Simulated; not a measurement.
The numbers below are computed, except where a source is named.
Ionisation of Fm+, [Rn] 5f12 7s1, to Fm2+, [Rn] 5f12, under several functionals. Scalar-relativistic Kohn-Sham, spin-unpolarised, spherical densities, finite nucleus; a radial shooting solver on a logarithmic mesh with Libxc functionals.

functional                                      E(Fm+) (hartree)  Exc (hartree)  IE (eV)  -e(HOMO) (eV)  <r> HOMO (bohr)  IE error (eV)
BLYP                                                 -34693.8690      -551.5649   12.749          9.626            3.490         +0.349
TASK exchange with Perdew-Wang LDA correlation       -34694.3678      -546.1667   10.705          8.745            3.706         -1.695
PW91                                                 -34695.0517      -552.7820   12.651          9.573            3.495         +0.251

NIST Atomic Spectra Database: 12.4 eV (semi-empirical). Closest: PW91. The Delta-SCF values span 2.04 eV, the total energies 1.18 hartree. The highest occupied level is 7s. Spin polarisation and multiplet splitting are left out, so open shells lie too high by an amount that depends on their filling. Spin-orbit splitting is averaged out at the scalar-relativistic level.

Beside tabulated values, note that spin-unpolarised runs miss the spin-polarisation part of the exchange energy of open shells, and scalar-relativistic runs lack spin-orbit coupling.

Time and hardware: 6 timed runs behind this took 0.18 to 0.2 s of wall time each (median 0.2 s), on one thread (processor not recorded).
